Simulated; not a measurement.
Species: Mc I. Configuration: [Rn] 5f14 6d9.5 7s2 7p3 7d0.5 (fractional occupations, a model configuration).

Calculated with a radial shooting solver on a logarithmic mesh with Libxc functionals: scalar-relativistic Kohn-Sham, SCAN, spin-polarised, spherical densities, finite nucleus; open shells are filled with parallel spins first (spin-orbit coupling, left out, can overturn this in heavy ions); meta-GGA in the generalised Kohn-Sham scheme; Fermi nuclear charge, rms radius 6.1 fm (estimated from 0.836 A^(1/3) + 0.57 fm).

Energy parts (Ry):
part                        energy
total                 -100867.5764
kinetic                136898.4760
electron-nucleus      -271799.4463
Hartree                 35471.3937
exchange-correlation    -1437.9999

Orbitals (lengths in bohr, moments of r in powers of bohr; r(90%) holds 90 % of the orbital's charge):
| orbital | occ. | eigenvalue (Ry) | <r> | <r^2> | r(90%) |
|---|---|---|---|---|---|
| 1s up | 1 | -15218.09 | 0.009298 | 0.0001275 | 0.0179 |
| 1s down | 1 | -15218.08 | 0.009298 | 0.0001275 | 0.0179 |
| 2s up | 1 | -3144.969 | 0.03908 | 0.001845 | 0.0621 |
| 2s down | 1 | -3144.966 | 0.03908 | 0.001845 | 0.0621 |
| 2p up | 3 | -2313.890 | 0.04012 | 0.001988 | 0.0662 |
| 2p down | 3 | -2313.887 | 0.04012 | 0.001988 | 0.0662 |
| 3s up | 1 | -850.5959 | 0.1024 | 0.01208 | 0.151 |
| 3s down | 1 | -850.5929 | 0.1024 | 0.01208 | 0.151 |
| 3p up | 3 | -629.3739 | 0.1131 | 0.01490 | 0.170 |
| 3p down | 3 | -629.3708 | 0.1131 | 0.01490 | 0.170 |
| 3d up | 5 | -502.3805 | 0.1048 | 0.01283 | 0.162 |
| 3d down | 5 | -502.3771 | 0.1048 | 0.01283 | 0.162 |
| 4s up | 1 | -247.6596 | 0.2185 | 0.05395 | 0.312 |
| 4s down | 1 | -247.6550 | 0.2185 | 0.05395 | 0.312 |
| 4p up | 3 | -176.1234 | 0.2476 | 0.06961 | 0.357 |
| 4p down | 3 | -176.1203 | 0.2476 | 0.06961 | 0.357 |
| 4d up | 5 | -127.6676 | 0.2561 | 0.07534 | 0.377 |
| 4d down | 5 | -127.6636 | 0.2561 | 0.07534 | 0.377 |
| 4f up | 7 | -83.81091 | 0.2426 | 0.06772 | 0.368 |
| 4f down | 7 | -83.80637 | 0.2426 | 0.06771 | 0.368 |
| 5s up | 1 | -66.58561 | 0.4300 | 0.2067 | 0.604 |
| 5s down | 1 | -66.57964 | 0.4301 | 0.2067 | 0.604 |
| 5p up | 3 | -42.72268 | 0.4998 | 0.2801 | 0.706 |
| 5p down | 3 | -42.72382 | 0.4999 | 0.2801 | 0.706 |
| 5d up | 5 | -24.83391 | 0.5611 | 0.3561 | 0.806 |
| 5d down | 5 | -24.83491 | 0.5611 | 0.3561 | 0.806 |
| 5f up | 7 | -8.61541 | 0.6551 | 0.4963 | 0.979 |
| 5f down | 7 | -8.60726 | 0.6548 | 0.4959 | 0.979 |
| 6s up | 1 | -13.24492 | 0.8645 | 0.8314 | 1.21 |
| 6s down | 1 | -13.23523 | 0.8649 | 0.8324 | 1.21 |
| 6p up | 3 | -6.65646 | 1.078 | 1.297 | 1.53 |
| 6p down | 3 | -6.64585 | 1.078 | 1.297 | 1.53 |
| 6d up | 5 | -1.92593 | 1.462 | 2.445 | 2.16 |
| 6d down | 4.5 | -1.88924 | 1.444 | 2.372 | 2.12 |
| 7s up | 1 | -1.66107 | 2.075 | 4.838 | 3.01 |
| 7s down | 1 | -1.55108 | 2.006 | 4.503 | 2.87 |
| 7p up | 3 | -0.57800 | 2.983 | 10.05 | 4.36 |
| 7d up | 0.5 | -0.03135 | 13.35 | 207.8 | 20.5 |

The highest occupied level is 7d up at -0.427 eV. The density falls to 0.001 e/bohr^3 at r = 4.70 bohr. Summed over all electrons, <r^2> = 190.8 bohr^2, which gives a Langevin (diamagnetic) susceptibility term of -151 x 10^-6 cm^3/mol. The spin density at the nucleus is -319.9 e/bohr^3 (1s -5.2, 2s 0.7, 3s 5.0, 4s 11.4, 5s 22.4, 6s -26.2, 7s -328.0).

Empty levels of this run are not shown, since the potential may be unsettled where no density lies.

The run behind this took 0.49 s on one thread (processor not recorded).
